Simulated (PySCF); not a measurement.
CH5Cl2NSi. Atoms are numbered in the order given.

```xyz
10

Si     0.0542    -0.3101    -0.3128
Cl     1.4098     1.0069    -1.1238
Cl     0.7292    -0.8070     1.5828
N     -1.4613     0.4664    -0.3307
C     -2.7108    -0.1827    -0.0024
H      0.0101    -1.5751    -1.0799
H     -1.4665     1.4768    -0.2385
H     -2.9767    -0.1115     1.0679
H     -3.5416     0.2381    -0.5911
H     -2.6535    -1.2536    -0.2534
```

Coordinates come from a PBE0-D3(BJ)/def2-SVP optimisation. One conformer was computed; it need not be the lowest.

Computed with PBE/def2-TZVP run with PySCF.

ESP charges are fitted to the potential on shells at 1.4 to 2.0 van der Waals radii. Atomic charges (e):

| atom | IAO | Mulliken | Löwdin | meta-Löwdin | ESP fit |
|---|---|---|---|---|---|
| Si1 | 1.01 | 0.47 | -0.49 | 0.87 | 0.02 |
| Cl2 | -0.30 | -0.21 | 0.25 | -0.28 | -0.08 |
| Cl3 | -0.33 | -0.22 | 0.22 | -0.30 | -0.09 |
| N4 | -0.66 | -0.34 | -0.10 | -0.55 | -0.34 |
| C5 | -0.31 | -0.28 | -0.36 | -0.24 | -0.24 |
| H6 | -0.13 | -0.01 | -0.03 | -0.10 | 0.06 |
| H7 | 0.27 | 0.21 | 0.18 | 0.24 | 0.31 |
| H8 | 0.14 | 0.13 | 0.11 | 0.11 | 0.11 |
| H9 | 0.15 | 0.13 | 0.12 | 0.12 | 0.10 |
| H10 | 0.15 | 0.12 | 0.12 | 0.12 | 0.15 |

Computed Mayer and Wiberg (Löwdin basis) orders of the bonds:
```tsv
bond	Mayer	Wiberg
Si1–Cl2	1.18	1.84
Si1–Cl3	1.17	1.83
Si1–N4	1.26	1.50
N4–C5	0.99	1.42
Si1–H6	0.91	0.91
N4–H7	0.90	0.88
C5–H8	0.96	0.93
C5–H9	0.96	0.92
C5–H10	0.96	0.91
```
